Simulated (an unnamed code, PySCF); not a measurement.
Donor–acceptor adduct: BFH2 (SMILES BF) (first 4 atoms) with NH3 (SMILES N); geometry from B3LYP-D3(BJ)/def2-TZVP.
(charge 0, multiplicity 1):
```xyz
8

B     -0.126    -0.373     1.437
F      0.937     0.379     0.922
H     -1.221     0.094     1.209
H     -0.026    -1.566     1.253
N      0.058    -0.197     3.094
H      0.008     0.787     3.348
H      0.965    -0.552     3.385
H     -0.666    -0.701     3.598
```

Interaction energies are E(AB) − E(A) − E(B) at the monomers' geometry in the complex; basis-set methods are counterpoise corrected.

Correlated levels freeze the cores. CBS(a, b) extrapolates the correlation energy as X⁻³ and adds the Hartree–Fock energy of set b.

Codes used: unnamed code (Gaussian orbitals); PySCF for the dispersion terms. Values without a source in brackets are computed.

The comparison value is -37.74 kcal/mol (MP2/CBS(aug-cc-pVTZ, aug-cc-pVQZ) + ΔCCSD(T)/aug-cc-pVDZ). It is a level with limits of its own, not the exact answer.

Task: Order these levels by how close they come to the comparison value for the interaction energy, closest first: MP2/aug-cc-pVTZ, SVWN5/def2-TZVPPD, B97M-V/def2-TZVPPD, BLYP-D3(BJ)/def2-TZVPPD, B3LYP-D4/def2-TZVPPD. Give each level's value less the comparison value.

Result: MP2/aug-cc-pVTZ (0.50 kcal/mol), B97M-V/def2-TZVPPD (-0.77 kcal/mol), B3LYP-D4/def2-TZVPPD (1.32 kcal/mol), BLYP-D3(BJ)/def2-TZVPPD (4.22 kcal/mol), SVWN5/def2-TZVPPD (-10.31 kcal/mol)

The unnamed code is a program for electronic structure.
